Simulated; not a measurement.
# Nudged elastic band run: Mo₄S₈O

Input:

```yaml
crystal:
  lattice:
    - [6.36, 0.0, 0.0]
    - [-3.18, 5.507922, 0.0]
    - [0.0, 0.0, 15.15]
  atoms:
    - { symbol: Mo, position: [-0.01227076, 0.01178621, 0.16574965] }
    - { symbol: S, position: [0.32157237, 0.17870098, 0.26860739] }
    - { symbol: S, position: [0.31830325, 0.17706613, 0.06162018] }
    - { symbol: Mo, position: [-0.01764545, 0.5090965, 0.16456957] }
    - { symbol: S, position: [0.32107023, 0.67844689, 0.26228811] }
    - { symbol: S, position: [0.32106432, 0.67844639, 0.06393847] }
    - { symbol: Mo, position: [0.49041688, 0.0171604, 0.1645693] }
    - { symbol: S, position: [0.82080513, 0.17870593, 0.26860784] }
    - { symbol: S, position: [0.82243362, 0.17708046, 0.06162042] }
    - { symbol: Mo, position: [0.4904249, 0.50909264, 0.16456882] }
    - { symbol: S, position: [0.82081693, 0.67794396, 0.26860816] }
    - { symbol: S, position: [0.82245074, 0.68121247, 0.06162032] }
    - { symbol: O, position: [0.32107284, 0.67844825, 0.36026547] }
magnetization:
  spin_polarized: true
basis:
  ecutwfc: 420.0
kpoints:
  mp_grid: { grid: [2, 2, 1] }
hamiltonian:
  xc: pbe
  dispersion: d3bj
scf:
  occupations: { method: fermi_dirac, width: 0.02 }
  lower_state_search: "off"
neb:
  images: 5
  f_tol: 0.03
  initial_path: linear
  max_iterations: 51
  final_atoms:
    - { symbol: Mo, position: [-0.00958312, 0.0171604, 0.1645693] }
    - { symbol: S, position: [0.32080513, 0.17870593, 0.26860784] }
    - { symbol: S, position: [0.32243362, 0.17708046, 0.06162042] }
    - { symbol: Mo, position: [-0.0095751, 0.50909264, 0.16456882] }
    - { symbol: S, position: [0.32081693, 0.67794396, 0.26860816] }
    - { symbol: S, position: [0.32245074, 0.68121247, 0.06162032] }
    - { symbol: Mo, position: [0.48772924, 0.01178621, 0.16574965] }
    - { symbol: S, position: [0.82157237, 0.17870098, 0.26860739] }
    - { symbol: S, position: [0.81830325, 0.17706613, 0.06162018] }
    - { symbol: Mo, position: [0.48235455, 0.5090965, 0.16456957] }
    - { symbol: S, position: [0.82107023, 0.67844689, 0.26228811] }
    - { symbol: S, position: [0.82106432, 0.67844639, 0.06393847] }
    - { symbol: O, position: [0.82107284, 0.67844825, 0.36026547] }
  order_check: true
```

Run as:

```bash
$ dft run input.yaml --threads 2 --pin off --max-ram 5120MiB --backend cpu --events-out ev --progress --plain --runs-dir out
```

Output, in part (warnings, iteration lines):

```
NEB end point (image 0): max|allowed force component| = 2.498e-3 eV/Å (the criterion of neb.relax_end_points is 1.000e-2)
NEB end point (image 6): max|allowed force component| = 2.508e-3 eV/Å (the criterion of neb.relax_end_points is 1.000e-2)
NEB iter   1: max|band force component| = 3.591e0 eV/Å  barrier→ = 3.2372 eV  barrier← = 3.2372 eV  Δτ_max = 0.2000 Å  (101 SCF iters)
NEB iter   2: max|band force component| = 3.680e0 eV/Å  barrier→ = 2.8912 eV  barrier← = 2.8912 eV  Δτ_max = 0.1036 Å  (57 SCF iters)
NEB iter   3: max|band force component| = 3.193e0 eV/Å  barrier→ = 2.6105 eV  barrier← = 2.6105 eV  Δτ_max = 0.1031 Å  (57 SCF iters)
NEB iter   4: max|band force component| = 2.280e0 eV/Å  barrier→ = 2.5057 eV  barrier← = 2.5057 eV  Δτ_max = 0.0998 Å  (57 SCF iters)
NEB iter   5: max|band force component| = 3.634e-1 eV/Å  barrier→ = 2.5062 eV  barrier← = 2.5062 eV  CI = image 3  Δτ_max = 0.0683 Å  (52 SCF iters)
NEB iter   6: max|band force component| = 1.331e-1 eV/Å  barrier→ = 2.4952 eV  barrier← = 2.4952 eV  CI = image 3  Δτ_max = 0.0097 Å  (49 SCF iters)
NEB iter   7: max|band force component| = 1.832e-2 eV/Å  barrier→ = 2.4945 eV  barrier← = 2.4945 eV  CI = image 3  CI's point: of a kind that is not told: the force calls were inconclusive, a negative curvature could not be distinguished from the path's own, the only one lies far off the path, or fixed occupations may fill a level only in part  Δτ_max = 0.0000 Å  (451 SCF iters)
```

It converged. Neighbouring images differ by up to 1.4 eV, so the band resolves the path poorly. By the program's own check the climbing image is of a kind that is not told: the force calls were inconclusive, a negative curvature could not be distinguished from the path's own, the only one lies far off the path, or fixed occupations may fill a level only in part (lowest curvatures found: -16.62 and 2.34 eV/Å²). Limits of this set-up: coarse k mesh, slab without dipole correction, a typed lattice constant that wasn't relaxed here.

Final band (atoms are numbered from 1 in the order of the input):

```tsv
image	path coordinate (Å)	energy (eV)	S5–O13 (Å)	S11–O13 (Å)
0	0.00	0.00	1.48	3.47
1	0.54	0.23	1.49	2.96
2	1.09	1.07	1.53	2.43
3	1.63	2.49	1.81	1.81
4	2.18	1.07	2.43	1.53
5	2.73	0.23	2.96	1.49
6	3.27	0.00	3.47	1.48
```

The run took 4.1 min on 2 threads of Intel(R) Xeon(R) 6975P-C (Granite Rapids), on a shared host, peak memory 2 GiB.
